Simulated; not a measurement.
Rn23+, 63 electrons, occupied as [Kr] 4d10 4f14 5s2 5p1. Calculated with a radial shooting solver on a logarithmic mesh with Libxc functionals: Dirac Kohn-Sham, relativistic LDA (MacDonald-Vosko exchange, VWN5 correlation), spin-unpolarised, spherical densities, finite nucleus; open shells fill j = l - 1/2 first; Fermi nuclear charge, rms radius 5.6915 fm.

Normalised radial functions P(r) = r R(r) (large component), r in bohr:

r,4d5/2
0.0008699,0.0000
0.001133,0.0000
0.001475,0.0001
0.001921,0.0002
0.002501,0.0003
0.003256,0.0007
0.00424,0.0015
0.005521,0.0031
0.00719,0.0064
0.009362,0.0130
0.01219,0.0261
0.01587,0.0512
0.02067,0.0973
0.02691,0.1779
0.03505,0.3090
0.04563,0.5016
0.05942,0.7445
0.07737,0.9765
0.1007,1.0664
0.1312,0.8405
0.1722,0.1722
0.2242,-0.7569
0.292,-1.5463
0.3802,-1.7773
0.495,-1.3999
0.6446,-0.7655
0.8394,-0.2752
1.093,-0.0585
1.423,-0.0063
1.853,-0.0003
2.413,0.0000

4d5/2: eigenvalue -1052.5 eV, 1 radial node at r = 0.181 bohr, <r> = 0.398 bohr, 90 % of the charge inside 0.588 bohr.

The run behind this needed 0.15 s (wall time) on one thread (processor not recorded).
